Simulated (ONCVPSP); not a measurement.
## Scattering properties, ONCV potential for In (Z = 49)

```
Element                 : In
Generator               : ONCVPSP 4.0.1
Type                    : optimised norm-conserving Vanderbilt (ONCV)
Functional              : BLYP
Relativity              : scalar-relativistic
Frozen core             : [Kr]
Valence charge          : 13
Reference configuration : 4d10 5s2 5p1
Partial waves           : 5s: rc 1.80 bohr, ncon 4, nbas 7, qcut 3.3 1/bohr, 2 projectors, debl 2.9 Ha; 5p: rc 2.60 bohr, ncon 3, nbas 7, qcut 3.1 1/bohr, 2 projectors, debl 3.1 Ha; 4d: rc 1.60 bohr, ncon 3, nbas 8, qcut 10.9 1/bohr, 2 projectors, debl 2.2 Ha
Local potential         : polynomial inside 1.15 bohr (lpopt 5, dvloc0 6 Ha)
Core correction         : polynomial model core, fcfact 0.76
```

The phase is arctan(r·R′/R) of the radial function R(r), unwrapped; energies in Ha, scanned from -2 to 5 Ha. A pole is an energy at which the radial function vanishes at the test radius. The pseudo phase is shifted by a multiple of π to meet the all-electron one at the reference energy, and phase errors are pseudo minus all-electron; the curves can meet again beyond the range given. Levels narrower than the energy grid can be missing from the lists of poles.

```
channel  radius (bohr)  reference energy (Ha)  poles, all-electron  poles, pseudo  unbroken range about the reference energy with phases within 0.05 rad  phase error 1 Ha above the reference energy (rad)
      s           1.83                  -0.30                 3.25     0.15, 3.26                                                              below 0.1                                             -3.134
      p           2.63                  -0.09                 1.08           1.05                                                              below 2.5                                             -0.005
      d           1.62                  -0.68                 0.07           0.07                                                        the whole range                                             +0.000
```

Note: no bound ghost flagged; GHOST(+) flagged for s at 4.4 eV, p at 86.3 eV.

Phases in the p channel:

```json
{"E (Ha)": "-1.98", "all-electron": "1.311", "pseudo": "1.307"}
{"E (Ha)": "-1.80", "all-electron": "1.291", "pseudo": "1.288"}
{"E (Ha)": "-1.62", "all-electron": "1.267", "pseudo": "1.263"}
{"E (Ha)": "-1.44", "all-electron": "1.237", "pseudo": "1.233"}
{"E (Ha)": "-1.26", "all-electron": "1.197", "pseudo": "1.193"}
{"E (Ha)": "-1.08", "all-electron": "1.142", "pseudo": "1.138"}
{"E (Ha)": "-0.90", "all-electron": "1.062", "pseudo": "1.058"}
{"E (Ha)": "-0.72", "all-electron": "0.935", "pseudo": "0.931"}
{"E (Ha)": "-0.54", "all-electron": "0.712", "pseudo": "0.708"}
{"E (Ha)": "-0.36", "all-electron": "0.287", "pseudo": "0.284"}
{"E (Ha)": "-0.18", "all-electron": "-0.361", "pseudo": "-0.362"}
{"E (Ha)": "0.00", "all-electron": "-0.879", "pseudo": "-0.879"}
{"E (Ha)": "0.18", "all-electron": "-1.157", "pseudo": "-1.159"}
{"E (Ha)": "0.36", "all-electron": "-1.312", "pseudo": "-1.315"}
{"E (Ha)": "0.54", "all-electron": "-1.409", "pseudo": "-1.412"}
{"E (Ha)": "0.72", "all-electron": "-1.476", "pseudo": "-1.481"}
{"E (Ha)": "0.90", "all-electron": "-1.528", "pseudo": "-1.533"}
{"E (Ha)": "1.08", "all-electron": "-1.571", "pseudo": "-1.577"}
{"E (Ha)": "1.26", "all-electron": "-1.610", "pseudo": "-1.618"}
{"E (Ha)": "1.44", "all-electron": "-1.648", "pseudo": "-1.657"}
{"E (Ha)": "1.62", "all-electron": "-1.688", "pseudo": "-1.699"}
{"E (Ha)": "1.80", "all-electron": "-1.734", "pseudo": "-1.748"}
{"E (Ha)": "1.98", "all-electron": "-1.791", "pseudo": "-1.810"}
{"E (Ha)": "2.16", "all-electron": "-1.872", "pseudo": "-1.897"}
{"E (Ha)": "2.34", "all-electron": "-2.002", "pseudo": "-2.037"}
{"E (Ha)": "2.52", "all-electron": "-2.251", "pseudo": "-2.304"}
{"E (Ha)": "2.70", "all-electron": "-2.800", "pseudo": "-2.865"}
{"E (Ha)": "2.88", "all-electron": "-3.616", "pseudo": "-3.631"}
{"E (Ha)": "3.06", "all-electron": "-4.092", "pseudo": "-4.094"}
{"E (Ha)": "3.24", "all-electron": "-4.307", "pseudo": "-4.252"}
{"E (Ha)": "3.42", "all-electron": "-4.421", "pseudo": "-4.392"}
{"E (Ha)": "3.60", "all-electron": "-4.491", "pseudo": "-4.468"}
{"E (Ha)": "3.78", "all-electron": "-4.540", "pseudo": "-4.519"}
{"E (Ha)": "3.96", "all-electron": "-4.575", "pseudo": "-4.556"}
{"E (Ha)": "4.14", "all-electron": "-4.603", "pseudo": "-4.585"}
{"E (Ha)": "4.32", "all-electron": "-4.625", "pseudo": "-4.609"}
{"E (Ha)": "4.50", "all-electron": "-4.644", "pseudo": "-4.629"}
{"E (Ha)": "4.68", "all-electron": "-4.661", "pseudo": "-4.646"}
{"E (Ha)": "4.86", "all-electron": "-4.675", "pseudo": "-4.661"}
```

The ONCVPSP run behind this took 4.6 s (wall time) on one thread (processor not recorded).
